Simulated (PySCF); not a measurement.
Two species compared at the same levels of theory.

First species: C5H9NO2.
SMILES: `C=C(CO)CNC=O`

Second species: C5H9NO2.
Bonds: C1–C2, C2–N3, N3–C4, N3–C5, C5–O6 (double), C5–C7, C7–O8 (double). Hydrogens: H9, H10, H11 on C1; H12, H13 on C2; H14, H15, H16 on C4; H17 on C7.

Levels: B3LYP/def2-SVPD for HOMO energy, LUMO energy, HOMO–LUMO gap and static isotropic polarisability; TDDFT B3LYP/def2-SVPD for lowest singlet excitation; TDA B3LYP/def2-SVPD for lowest triplet excitation (Tamm–Dancoff). Geometries: GFN2-xTB. Each structure is a single optimised conformer of the isolated species, non-relativistic unless stated; the electronic structure was computed with PySCF and density fitting.

The conformers computed, where there is a choice (atom-mapped SMILES and torsion angles):
- `[CH3:1][CH2:2][N:3]([CH3:4])[C:5](=[O:6])[CH:7]=[O:8]`: C1–C2–N3–C4 -86°, C2–N3–C5–O6 -178°, N3–C5–C7–O8 -26°

The conformers of `C=C(CO)CNC=O` aren't listed.

**Question.** Which has the higher static isotropic polarisability?

**Answer.** The first: 78.4 au against 76.1 au, a difference of 2.3 au.

**Question.** Which has the higher HOMO–LUMO gap?

**Answer.** The first: 6.43 eV against 4.75 eV, a difference of 1.68 eV.

**Question.** Which of the two has the higher S1 energy, and by how much?

**Answer.** The first: 5.56 eV against 3.27 eV, a difference of 2.29 eV.

**Question.** Which of the two has the higher LUMO energy, and by how much?

**Answer.** The first: -0.73 eV against -2.43 eV, a difference of 1.70 eV.

**Question.** Which of the two has the higher T1 energy, and by how much?

**Answer.** The first: 4.48 eV against 2.71 eV, a difference of 1.77 eV.

On the first: The vertical singlet–triplet gap S1 − T1 is 1.08 eV (TDDFT singlet less Tamm–Dancoff triplet; S1: HOMO−1→LUMO, weight 0.90; T1: HOMO−2→LUMO, weight 0.78). In wavenumbers S1 is 44900 cm⁻¹ (1 eV = 8065.54 cm⁻¹).

On the second: The vertical singlet–triplet gap S1 − T1 is 0.56 eV (TDDFT singlet less Tamm–Dancoff triplet; S1: HOMO−1→LUMO, weight 0.52, beside HOMO→LUMO, weight 0.45; T1: HOMO→LUMO, weight 0.61, beside HOMO−1→LUMO, weight 0.33). The principal polarisabilities are 57.2, 81.0 and 89.9 au; their mean is the isotropic value.

Cost: of two timed runs behind this (TDDFT B3LYP/def2-SVPD; inputs of 17 atoms), the shorter took 57 s of wall time and the longer 65 s, on one thread of Arm Neoverse V1 or Arm Neoverse V2. The hosts were shared, so the times are rough.
